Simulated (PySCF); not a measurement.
PySCF was given this input:
```python
from pyscf import gto, scf, dft

mol = gto.M(
    atom='''
Se    0.001260    0.001146    0.645959
Cl    1.045662    1.264667   -0.650246
Cl   -1.048182   -1.266959   -0.641672
''',
    basis='cc-pvtz',
    charge=3,
    spin=1,
    verbose=4,
)

mf = dft.UKS(mol)
mf.xc = 'r2scan'
mf = mf.density_fit(auxbasis='def2-universal-jkfit')
mf.kernel()
```

What does this run give for the <S^2>, nuclear repulsion energy, number of basis functions?


```yaml
"<S^2>": 0.771
nuclear_repulsion_energy: 339.2664 Eh
number_of_basis_functions: 111
```

These values belong to the state on which the SCF converged, which isn't shown to be the lowest.
